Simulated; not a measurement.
One group Y is varied and pulled off as a radical: football cage [(HSn)11(YSn)O14(OH)6]2+, six-coordinate site. Isolated molecules, 0 K electronic values unless said otherwise. Each species was relaxed from one start; no search for lower structures was made at this level. In the def2 sets, heavy atoms carry core potentials. Strings in code marks are SMILES.

The numbers are results of an electronic-structure code with PBE0-D3(BJ)/def2-SVP // PBE-D3(BJ)/def2-SVP, not measurements. All candidates: charge +2, multiplicity 1.

| Property | Result |
|---|---|
| LUMO | -7.37 eV |
| HOMO–LUMO gap | 5.13 eV |
| HOMO | -12.51 eV |

Say which member has these values.
A. football cage [(HSn)11(2,2,2-trifluoroethylSn)O14(OH)6]2+, six-coordinate site
B. football cage [(HSn)11(cyclopentylSn)O14(OH)6]2+, six-coordinate site
C. football cage [(HSn)11(but-3-enylSn)O14(OH)6]2+, six-coordinate site
D. football cage [(HSn)11(phenylSn)O14(OH)6]2+, six-coordinate site

B, football cage [(HSn)11(cyclopentylSn)O14(OH)6]2+, six-coordinate site. The others give football cage [(HSn)11(phenylSn)O14(OH)6]2+, six-coordinate site: -7.38 eV, 4.29 eV, -11.66 eV; football cage [(HSn)11(but-3-enylSn)O14(OH)6]2+, six-coordinate site: -7.42 eV, 3.88 eV, -11.30 eV; football cage [(HSn)11(2,2,2-trifluoroethylSn)O14(OH)6]2+, six-coordinate site: -7.53 eV, 5.90 eV, -13.43 eV
